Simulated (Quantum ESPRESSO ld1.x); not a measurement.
All-electron atom: Am23+ in [Xe] 4f14 5d4. Calculated with ld1.x of Quantum ESPRESSO 7.5: scalar-relativistic Kohn-Sham, LDA (Slater exchange, VWN5 correlation), spin-polarised, spherical densities, point nucleus; open shells are filled with parallel spins first.

Normalised radial functions P(r) = r R(r), r in bohr:

r           5d up  5d down
0.00106    0.0000   0.0000
0.001402   0.0001   0.0001
0.001855   0.0002   0.0002
0.002454   0.0004   0.0004
0.003247   0.0008   0.0008
0.004297   0.0017   0.0017
0.005685   0.0035   0.0035
0.007522   0.0072   0.0072
0.009953   0.0146   0.0147
0.01317    0.0292   0.0292
0.01742    0.0565   0.0566
0.02305    0.1054   0.1056
0.0305     0.1864   0.1867
0.04036    0.3059   0.3064
0.0534     0.4524   0.4532
0.07066    0.5745   0.5754
0.09349    0.5681   0.5688
0.1237     0.3147   0.3148
0.1637    -0.1937  -0.1947
0.2148    -0.6992  -0.7005
0.2843    -0.7934  -0.7933
0.3761    -0.1934  -0.1900
0.4976     0.7822   0.7873
0.6584     1.3849   1.3847
0.8712     1.1856   1.1826
1.153      0.5630   0.5642
1.525      0.1370   0.1392
2.018      0.0145   0.0150
2.67       0.0005   0.0006
3.533      0.0000   0.0000

5d up: eigenvalue -597.53 eV, 2 radial nodes at r = 0.149, 0.399 bohr, <r> = 0.729 bohr, 90 % of the charge inside 1.03 bohr. 5d down (empty): eigenvalue -591.66 eV, 2 radial nodes at r = 0.149, 0.398 bohr, <r> = 0.728 bohr, 90 % of the charge inside 1.03 bohr.

Timing: the run behind this needed 1 s (wall time) on one thread (processor not recorded).
